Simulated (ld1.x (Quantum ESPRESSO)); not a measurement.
# Building the RRKJ potential for O (LDA (PZ), non-relativistic).

ld1.x (Quantum ESPRESSO) 7.5 was run on this input:

```
&input
   title='O', zed=8., rel=0, dft='PZ', iswitch=3,
   config='[He] 2s2 2p3',
   nld=2, rlderiv=1.40, eminld=-5.0, emaxld=5.0, deld=0.02
 /
 &inputp
   pseudotype=2, tm=.false., lloc=0,
   nlcc=.true., new_core_ps=.true., rcore=0.65,
   file_pseudopw='O.UPF', file_wfcaegen='ae.wfc', file_wfcncgen='nc.wfc', file_beta='beta', file_chi='chi'
 /
2
2P  2  1   3.00   0.00  1.30  1.30  0.0
2S  1  0   2.00   0.00  0.75  0.75  0.0
 &test
   configts(1)='2s2 2p3'
 /
```

Command:

```bash
ld1.x < O.in > O.out
```

Output (shortened: banner, matrices, multipoles, cross overlaps and the repeated all-electron block are left out):

```
Program LD1 v.7.5
     --------------------------- All-electron run ----------------------------

     O

     atomic number is  8.00
     dft =PZ   lsd =0 sic =0 latt =0  beta=0.20 tr2=1.0E-14
     Exchange-correlation= PZ
                           (   1   1   0   0   0   0   0)
     mesh =1095 r(mesh) =  99.04343 a.u. xmin = -7.00 dx = 0.01250
     1 Ry =  13.60569312 eV

     n l     nl                  e(Ry)          e(Ha)          e(eV)
     1 0     1S 1( 2.00)       -38.9030       -19.4515      -529.3025
     2 0     2S 1( 2.00)        -2.8918        -1.4459       -39.3452
     2 1     2P 1( 3.00)        -1.8077        -0.9038       -24.5945

     final scf error:  2.0E-15 reached in  17 iterations

     Etot =    -147.719198 Ry,     -73.859599 Ha,   -2009.822082 eV

     Ekin =     147.070053 Ry,      73.535026 Ha,    2000.990005 eV
     Encl =    -343.524915 Ry,    -171.762458 Ha,   -4673.894578 eV
     Eh   =      63.367538 Ry,      31.683769 Ha,     862.159277 eV
     Exc  =     -14.631874 Ry,      -7.315937 Ha,    -199.076786 eV

     normalization and overlap integrals

     s(1S/1S) =  1.000000  <r> =   0.2008  <r2> =    0.0545  r(max) =   0.1298
     s(2S/2S) =  1.000000  <r> =   1.0919  <r2> =    1.4332  r(max) =   0.8569
     s(2P/2P) =  1.000000  <r> =   1.1088  <r2> =    1.5709  r(max) =   0.7753

     ------------------------ End of All-electron run ------------------------

     --------------------- Generating NC pseudopotential ---------------------

      Generating local pot.: lloc=0, matching radius rcloc =   0.7500

      Computing core charge for nlcc:

       r > 0.65 : true rho core
      Core charge pseudized with two Bessel functions
      Integrated core pseudo-charge :   0.28

      Wfc   2P  rcut= 1.311  Estimated cut-off energy=      103.17 Ry
      This function has    0 nodes for 0 < r <    1.311

     ------------------- End of pseudopotential generation -------------------

     Computing logarithmic derivative in   1.40400
     Computing logarithmic derivative in   1.40400
     Computing the partial wave expansion
       no projector for channel:   0
     R is outside the sphere for l=    1 j= 0.00

     ---------------------- Testing the pseudopotential ----------------------

     O

     atomic number is  8.00   valence charge is  6.00
     dft =PZ   lsd =0 sic =0 latt =0  beta=0.20 tr2=1.0E-14
     mesh =1095 r(mesh) =  99.04343 xmin = -7.00 dx = 0.01250

     n l     nl             e AE (Ry)        e PS (Ry)    De AE-PS (Ry)
     1 0     2S   1( 2.00)       -2.89182       -2.89182        0.00000
     2 1     2P   1( 3.00)       -1.80766       -1.80766        0.00000

     eps = 8.0E-16  iter = 11

     Etot =    -147.719198 Ry,     -73.859599 Ha,   -2009.822082 eV
     Etotps =   -30.576305 Ry,     -15.288152 Ha,    -416.011819 eV

     Ekin =      19.487715 Ry,       9.743858 Ha,     265.143876 eV
     Encl =     -57.143794 Ry,     -28.571897 Ha,    -777.480923 eV
     Ehrt =      20.591368 Ry,      10.295684 Ha,     280.159834 eV
     Ecxc =      -5.973006 Ry,      -2.986503 Ha,     -81.266892 eV
     (Ecc =      -0.356178 Ry,      -0.178089 Ha,      -4.846044 eV)
     Epseu=      -7.538588 Ry,      -3.769294 Ha,    -102.567715 eV

     ---------------------- End of pseudopotential test ----------------------
```

Generation and configuration tests took about 0.85 s on one core of a shared server CPU.
